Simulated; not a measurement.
`[F][In]([Br])[Br]` + `S[SiH]1CC1` → `[Br][InH][Br]` + `F[Si]1(S)CC1`  (redistribution)

Calculated with an electronic-structure code (gas phase, PBE0-D4/def2-TZVP geometries, no zero-point term in ΔE). CBS: MP2 limit from def2 TZ/QZ plus the TZ coupled-cluster correction, frozen cores. DFT in def2-TZVPP. def2 core potentials past Kr. For Br, In outer-core shells are correlated without core-valence functions, which leaves a few kJ/mol of doubt a bond. Scalar relativity is left out up to krypton. Each species was taken in one conformer, which may not be the lowest.

| level | ΔE (kJ/mol) | difference from CCSD(T)/CBS |
| --- | --- | --- |
| ωB97X-V | -84.0 | -2.0 |
| B2PLYP | -83.6 | -1.6 |
| PBE-QIDH | -87.3 | -5.3 |
| PBE | -75.9 | 6.1 |
| r2SCAN | -84.7 | -2.7 |
| r2SCAN0 | -90.9 | -8.9 |
| HF/def2-SVP | -76.9 | 5.1 |
| CCSD/def2-SVP | -63.1 | 18.9 |
| HF/def2-TZVPP | -93.7 | -11.7 |
| MP2/def2-TZVPP | -86.6 | -4.6 |
| CCSD(T)/CBS | -82.0 | 0 |

Largest T1 diagnostic among the species: 0.012.

From PBE to PBE0 (25 % exact exchange), in def2-TZVPP and without D4, ΔE moves by −8.1 kJ/mol. Leaving LDA and LC-ωPBE aside and taking each functional with its dispersion term where it has one, the values, not all of them listed here, spread over 18.6 kJ/mol, from BHLYP-D4 to revPBE-D4. LDA lies −17.4 kJ/mol from PBE without D4. In def2-TZVPP, CCSD(T) changes the Hartree–Fock value by +7.0 kJ/mol (the triples alone add +3.1 kJ/mol) and MP2 changes it by +7.1 kJ/mol.

CCSD(T)/CBS has its own doubt, a few kJ/mol and more with outer-core shells, so smaller differences from it don't rank the levels.

Wall-clock times of runs on species here (4 to 10 atoms): revPBE-D4/def2-TZVPP single point (4 runs), 1.4 to 2.7 s each; PBE0-D4/def2-TZVPP single point (4 runs), 1.3 to 4 s each; wB97X-V/def2-TZVPP single point (4 runs), 3 to 11 s each; PBE0-D4/def2-TZVP vibrational analysis (4 runs), 47 s to 2.9 min each. They ran on 2 to 4 threads of various AMD EPYC, Arm Neoverse and Intel Xeon processors (where recorded). Some hosts were shared, so the times are rough. The program was a development build.
